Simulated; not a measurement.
Reactions of `[CH3][AlH][SnH2][SiH3]`.

Program: an electronic-structure code. Geometries: PBE0-D4/def2-TZVP. ΔE: electronic, gas phase. CBS: MP2 limit from def2 TZ/QZ plus the TZ coupled-cluster correction, frozen cores. This one scheme is used for every species. Functionals use def2-TZVPP. def2 core potentials past Kr. For Br, Se, Sn outer-core shells are correlated without core-valence functions, which leaves a few kJ/mol of doubt a bond. Scalar relativity is left out up to krypton. Each species was taken in one conformer, which may not be the lowest. Close contacts that the SMILES don't draw, and that count in the energies: H···Al 1.96 Å in `[AlH2][SiH2][CH2][SnH3]`.

```tsv
reaction	MP2/CBS(def2) (kJ/mol)	PBE0-D4 (kJ/mol)	B2PLYP (kJ/mol)	HF/CBS(def2) (kJ/mol)
`[CH3][AlH][SnH2][SiH3]` + `C[NH][SnH3]` → `C[NH][SnH2][SiH3]` + `[CH3][AlH][SnH3]`	7	4	4	6
`[CH3][AlH][SnH2][SiH3]` + H₂ → `[CH3][AlH][SnH3]` + SiH₄	23	17	5	-20
`[CH3][AlH][SnH2][SiH3]` → `[AlH2][SiH2][CH2][SnH3]`	77	75	85	95
`[CH3][AlH][SnH2][SiH3]` + `FCCl` → `F[CH2][SnH2][SiH3]` + `[CH3][AlH][Cl]`	-149	-131	-146	-153
`[CH3][AlH][SnH2][SiH3]` + H₂Se → `[SiH3][SeH]` + `[CH3][AlH][SnH3]`	-27	-23	-28	-38
`[CH3][AlH][SnH2][SiH3]` + `O[SiH](O)S` → `O[SiH](O)S[SiH3]` + `[CH3][AlH][SnH3]`	-32	-28	-31	-38
`[CH3][AlH][SnH2][SiH3]` + HBr → `[CH3][AlH][Br]` + `[SiH3][SnH3]`	-125	-119	-128	-146
`[CH3][AlH][SnH2][SiH3]` + `C#CCC` → `[CH3][AlH][SnH3]` + `C#CCC[SiH3]`	48	49	44	39
`[CH3][AlH][SnH2][SiH3]` + `BF` → `F[BH][SnH2][SiH3]` + `[CH3][AlH2]`	71	67	64	66
`[CH3][AlH][SnH2][SiH3]` + `[AlH2][O][SiH2]S` → `[CH3][AlH][SiH2]S` + `[AlH2][O][SnH2][SiH3]`	146	135	139	150
```

(1) Give the CCSD(T)/CBS values in the same order. (An estimate is asked.)

Largest T1 diagnostic: 0.014, for `[AlH2][O][SnH2][SiH3]`.

## Answers

(1) The calculation gave: 5, 16, 73, -145, -25, -29, -122, 47, 67, 138 kJ/mol.

Wall-clock times of runs on species here (2 to 13 atoms): PBE0-D4/def2-TZVPP single point (25 runs), 0.05 to 6.5 s each on 2 to 4 threads; PBE0-D4/def2-TZVP relaxation (24 runs), 0.15 to 85 s each on 2 to 4 threads; PBE0-D4/def2-TZVP vibrational analysis (19 runs), 0.15 s to 3 min each on 2 to 4 threads; CCSD(T)/def2-TZVPP single point (25 runs), 0.1 s to 5.9 min each on 2 to 4 threads, plus one NVIDIA H100 GPU for one of the runs. They ran on various AMD EPYC, Arm Neoverse and Intel Xeon processors (where recorded). Some hosts and some GPUs were shared, and the program was a development build.
